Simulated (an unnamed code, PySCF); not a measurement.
Ga(F)2(OMe) (CH3F2GaO), SMILES C[O][Ga]([F])[F].

Geometry: ωB97X-D3(BJ)/def2-SVP. One conformer was computed; it need not be the lowest.

Vertical ionisation energy (IE) and electron affinity (EA) in eV. Rows of orbital energies are one-electron estimates. Where ΔSCF, EOM or ADC give a negative EA the extra electron is unbound and the value depends on the basis.

```
level                                                                        IE    EA
------------------------------------------------------------------------  -----  ----
−ε(HOMO), −ε(LUMO), CAM-B3LYP/def2-TZVP (PySCF)                           10.22  0.80
−ε(HOMO), −ε(LUMO), PBE/def2-TZVP (PySCF)                                  7.16  2.73
ΔSCF, CAM-B3LYP/def2-SVPD (unnamed code), final states of multiplicity 2 and 2    [?]   [?]
ΔSCF, PBE/def2-SVPD (unnamed code), final states of multiplicity 2 and 2        10.97  0.40
```

Task: What belongs in the gaps? (The exact figures need the calculation; the answer reports its results.)

Result: 
- ΔSCF, CAM-B3LYP/def2-SVPD (unnamed code), final states of multiplicity 2 and 2, IE: 11.39
- ΔSCF, CAM-B3LYP/def2-SVPD (unnamed code), final states of multiplicity 2 and 2, EA: 0.29

Task: What vertical singlet–triplet gap does ΔSCF give with CAM-B3LYP/def2-SVPD (unnamed code) and with PBE/def2-SVPD (unnamed code)? (The exact figures need the calculation; the answer reports its results.)

Result: 5.45 and 5.02 eV (triplet above singlet where positive).
